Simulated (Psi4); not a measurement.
Psi4 input (wB97X-D/6-31G*):

```
memory 1500 MB

molecule {
1 2
C    -0.00057100   -0.00152500    0.99190000
C     0.00057100    0.00152500   -0.99190000
H     1.07530700    0.00252200    1.13366700
H    -0.54232600    0.92793200    1.13415900
H    -0.53493800   -0.93568200    1.13129700
H     0.53493800    0.93568200   -1.13129700
H    -1.07530700   -0.00252200   -1.13366700
H     0.54232600   -0.92793200   -1.13415900
symmetry c1
no_reorient
no_com
}

set {
  basis 6-31G*
  reference uks
  scf_type pk
  dft_radial_points 99
  dft_spherical_points 590
  e_convergence 1e-8
  d_convergence 1e-7
  maxiter 150
}

e = energy('wb97x-d')
print_out(f'\nFINAL {e:.10f} DIPOLE {variable("CURRENT DIPOLE")[0]:.6f} {variable("CURRENT DIPOLE")[1]:.6f} {variable("CURRENT DIPOLE")[2]:.6f}\n')
```

Output:

```
   => Loading Basis Set <=

    Name: 6-31G*
    Role: ORBITAL
    Keyword: BASIS
    atoms 1-2 entry C          line   111 file 6-31gs.gbs
    atoms 3-8 entry H          line    44 file 6-31gs.gbs

   => WB97X-D: Empirical Dispersion <=

    Chai and Head-Gordon Dispersion Correction
    Chai, J.-D.; Head-Gordon, M. (2010), J. Chem. Phys., 132: 6615-6620

        s6 =       1.000000

         ---------------------------------------------------------
                                   SCF
               by Justin Turney, Rob Parrish, Andy Simmonett
                          and Daniel G. A. Smith
                              UKS Reference
         ---------------------------------------------------------

  ==> Geometry <==

    Molecular point group: c1
    Full point group: Ci

    Geometry (in Angstrom), charge = 1, multiplicity = 2:

       Center              X                  Y                   Z               Mass
    ------------   -----------------  -----------------  -----------------  -----------------
         C           -0.000571000000    -0.001525000000     0.991900000000    12.000000000000
         C            0.000571000000     0.001525000000    -0.991900000000    12.000000000000
         H            1.075307000000     0.002522000000     1.133667000000     1.007825032230
         H           -0.542326000000     0.927932000000     1.134159000000     1.007825032230
         H           -0.534938000000    -0.935682000000     1.131297000000     1.007825032230
         H            0.534938000000     0.935682000000    -1.131297000000     1.007825032230
         H           -1.075307000000    -0.002522000000    -1.133667000000     1.007825032230
         H            0.542326000000    -0.927932000000    -1.134159000000     1.007825032230

  Running in c1 symmetry.

  Rotational constants: A =      2.40803  B =      0.48336  C =      0.48336 [cm^-1]
  Rotational constants: A =  72190.85809  B =  14490.68840  C =  14490.68771 [MHz]
  Nuclear repulsion =   38.633530891424691

  Charge       = 1
  Multiplicity = 2
  Electrons    = 17
  Nalpha       = 9
  Nbeta        = 8

  ==> Algorithm <==

  SCF Algorithm Type is PK.
  DIIS enabled.
  MOM disabled.
  Fractional occupation disabled.
  Guess Type is SAD.
  Energy threshold   = 1.00e-08
  Density threshold  = 1.00e-07
  Integral threshold = 1.00e-12

  ==> Primary Basis <==

  Basis Set: 6-31G*
    Blend: 6-31G*
    Number of shells: 24
    Number of basis functions: 42
    Number of Cartesian functions: 42
    Spherical Harmonics?: false
    Max angular momentum: 2

  ==> DFT Potential <==

   => LibXC <=

    Version 7.1.2
    S. Lehtola, C. Steigemann, M. J. T. Oliveira, and M. A. L. Marques,  SoftwareX 7, 1–5 (2018) (10.1016/j.softx.2017.11.002)

   => Composite Functional: WB97X-D <=

    wB97X-D Hyb-GGA Exchange-Correlation Functional

    J.-D. Chai and M. Head-Gordon,  Phys. Chem. Chem. Phys. 10, 6615–6620 (2008) (10.1039/B810189B)

    Deriv               =              1
    GGA                 =           TRUE
    Meta                =          FALSE

    Exchange Hybrid     =           TRUE
    MP2 Hybrid          =          FALSE

   => Exchange-Correlation Functionals <=

    1.0000   wB97X-D range-separated functional

   => Exact (HF) Exchange <=

    0.7780            HF,LR [omega = 0.2000]
    0.2220               HF

   => LibXC Density Thresholds  <==

    XC_HYB_GGA_XC_WB97X_D:  1.00E-14

   => Molecular Quadrature <=

    Radial Scheme          =       TREUTLER
    Pruning Scheme         =           NONE
    Nuclear Scheme         =       TREUTLER

    Blocking Scheme        =         OCTREE
    BS radius alpha        =              1
    Pruning alpha          =              1
    Radial Points          =             99
    Spherical Points       =            590
    Total Points           =         442850
    Total Blocks           =           3148
    Max Points             =            256
    Max Functions          =             42
    Weights Tolerance      =       1.00E-15

  ==> Integral Setup <==

  Using in-core PK algorithm.
   Calculation information:
      Number of atoms:                   8
      Number of AO shells:              24
      Number of primitives:             54
      Number of atomic orbitals:        42
      Number of basis functions:        42

      Integral cutoff                 1.00e-12
      Number of threads:                 1

  Performing in-core PK
  Using 1224468 doubles for integral storage.
  We computed 45048 shell quartets total.
  Whereas there are 45150 unique shell quartets.

  Computing range-separated integrals for PK
  We computed 45048 wK shell quartets total.
  Whereas there are 45150 wK unique shell quartets.

  ==> DiskJK: Disk-Based J/K Matrices <==

    J tasked:                  Yes
    K tasked:                  Yes
    wK tasked:                 Yes
    Omega:               2.000E-01
    Schwarz Cutoff:          1E-12


  Cached 100.0% of DFT collocation blocks in 0.516 [GiB].

  Minimum eigenvalue in the overlap matrix is 1.2819859287E-02.
  Reciprocal condition number of the overlap matrix is 2.1566208045E-03.
    Using symmetric orthogonalization.

  ==> Pre-Iterations <==

  SCF Guess: Superposition of Atomic Densities via on-the-fly atomic UHF (no occupation information).

   -------------------------
    Irrep   Nso     Nmo
   -------------------------
     A         42      42
   -------------------------
    Total      42      42
   -------------------------

  ==> Iterations <==

                        Total Energy        Delta E     RMS |[F,P]|

   @UKS iter SAD:   -78.82086764061236   -7.88209e+01   0.00000e+00
   @UKS iter   1:   -79.35816675013869   -5.37299e-01   4.39691e-03 ADIIS/DIIS
   @UKS iter   2:   -79.37683530487406   -1.86686e-02   1.57608e-03 ADIIS/DIIS
   @UKS iter   3:   -79.37903682318635   -2.20152e-03   4.19734e-04 ADIIS/DIIS
   @UKS iter   4:   -79.37923249894342   -1.95676e-04   8.14279e-05 DIIS
   @UKS iter   5:   -79.37924100847005   -8.50953e-06   1.99322e-05 DIIS
   @UKS iter   6:   -79.37924210846406   -1.09999e-06   4.69446e-06 DIIS
   @UKS iter   7:   -79.37924217354623   -6.50822e-08   4.03394e-07 DIIS
   @UKS iter   8:   -79.37924217402568   -4.79446e-10   5.38583e-08 DIIS
  Energy and wave function converged.

  ==> Post-Iterations <==

   Electrons on quadrature grid:
      Nalpha   =    8.9999999208 ; deviation = -7.921e-08
      Nbeta    =    7.9999999225 ; deviation = -7.747e-08
      Ntotal   =   16.9999998433 ; deviation = -1.567e-07

   @Spin Contamination Metric:   3.364782957E-03
   @S^2 Expected:                7.500000000E-01
   @S^2 Observed:                7.533647830E-01
   @S   Expected:                5.000000000E-01
   @S   Observed:                5.000000000E-01

    Orbital Energies [Eh]
    ---------------------

    Alpha Occupied:

       1A    -10.622288     2A    -10.622257     3A     -1.122999
       4A     -1.022988     5A     -0.809310     6A     -0.809307
       7A     -0.755120     8A     -0.755117     9A     -0.674977

    Alpha Virtual:

      10A     -0.189295    11A     -0.064586    12A      0.015375
      13A      0.015376    14A      0.021549    15A      0.038950
      16A      0.038951    17A      0.351521    18A      0.351523
      19A      0.374301    20A      0.408789    21A      0.425832
      22A      0.425832    23A      0.597442    24A      0.748495
      25A      0.748496    26A      0.761498    27A      0.761500
      28A      0.805068    29A      0.875431    30A      1.218473
      31A      1.340745    32A      1.340748    33A      1.584109
      34A      1.584110    35A      1.598491    36A      2.016549
      37A      2.016552    38A      2.030332    39A      2.030335
      40A      2.075973    41A      3.929521    42A      4.015331

    Beta Occupied:

       1A    -10.616980     2A    -10.616964     3A     -1.086396
       4A     -0.993542     5A     -0.800648     6A     -0.800647
       7A     -0.747673     8A     -0.747670

    Beta Virtual:

       9A     -0.377660    10A     -0.113286    11A     -0.052872
      12A      0.018603    13A      0.018603    14A      0.032126
      15A      0.044568    16A      0.044569    17A      0.356943
      18A      0.356947    19A      0.406981    20A      0.429981
      21A      0.429982    22A      0.435243    23A      0.623567
      24A      0.753151    25A      0.753153    26A      0.765394
      27A      0.765397    28A      0.821022    29A      0.890488
      30A      1.221998    31A      1.383130    32A      1.383138
      33A      1.624788    34A      1.624795    35A      1.655447
      36A      2.026650    37A      2.026658    38A      2.037631
      39A      2.037640    40A      2.134557    41A      3.956625
      42A      4.044485

    Final Occupation by Irrep:
              A
    DOCC [     8 ]
    SOCC [     1 ]
    NA   [     9 ]
    NB   [     8 ]

  @UKS Final Energy:   -79.37924217402568

   => Energetics <=

    Nuclear Repulsion Energy =             38.6335308914246909
    One-Electron Energy =                -176.6578622197005473
    Two-Electron Energy =                  67.1862689243616273
    DFT Exchange-Correlation Energy =      -8.5389182352294117
    Empirical Dispersion Energy =          -0.0022615348820385
    VV10 Nonlocal Energy =                  0.0000000000000000
    Total Energy =                        -79.3792421740256771

  UHF NO Occupations:
  HONO-2 :    7  A 1.9994833
  HONO-1 :    8  A 1.9990876
  HONO-0 :    9  A 1.0000000
  LUNO+0 :   10  A 0.0009124
  LUNO+1 :   11  A 0.0005167
  LUNO+2 :   12  A 0.0000682
  LUNO+3 :   13  A 0.0000682

Computation Completed

Properties will be evaluated at   0.000000,   0.000000,   0.000000 [a0]

Properties computed using the SCF density matrix

 Multipole Moments:

 ------------------------------------------------------------------------------------
     Multipole            Electronic (a.u.)      Nuclear  (a.u.)        Total (a.u.)
 ------------------------------------------------------------------------------------

 L = 1.  Multiply by 2.5417464519 to convert [e a0] to [Debye]
 Dipole X            :         -0.0000000            0.0000000           -0.0000000
 Dipole Y            :         -0.0000000            0.0000000           -0.0000000
 Dipole Z            :          0.0000000            0.0000000            0.0000000
 Magnitude           :                                                    0.0000000

 ------------------------------------------------------------------------------------

FINAL -79.3792421740 DIPOLE -0.000000 -0.000000 0.000000

*** Psi4 exiting successfully. Buy a developer a beer!
```

The dipole moment of an ion depends on the origin.

The geometry given is a B3LYP-D3(BJ)/def2-TZVP minimum.
